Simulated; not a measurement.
All-electron atom: Cm0.25+ in [Rn] 5f(up 3.5, down 3.5) 6d(up 0.5, down 0.5) 7s(up 1, down 0.75) (fractional occupations, a model configuration). All-electron calculation, scalar-relativistic Kohn-Sham, BLYP, spin-polarised, spherical densities, finite nucleus; Fermi nuclear charge, rms radius 5.8153 fm. Program: a radial shooting solver on a logarithmic mesh with Libxc functionals.

X-ray form factor f0, the Fourier transform of the density (f0(0) = 95.75):

| sin(theta)/lambda (1/angstrom) | f0 (electrons) |
|---|---|
| 0.05 | 94.169 |
| 0.1 | 90.365 |
| 0.15 | 85.766 |
| 0.2 | 81.041 |
| 0.25 | 76.413 |
| 0.3 | 72.013 |
| 0.4 | 64.216 |
| 0.5 | 57.782 |
| 0.6 | 52.412 |
| 0.8 | 43.845 |
| 1 | 37.341 |
| 1.25 | 31.092 |
| 1.5 | 26.088 |
| 2 | 18.855 |

The run behind this needed 0.55 s of wall time on one thread (processor not recorded).
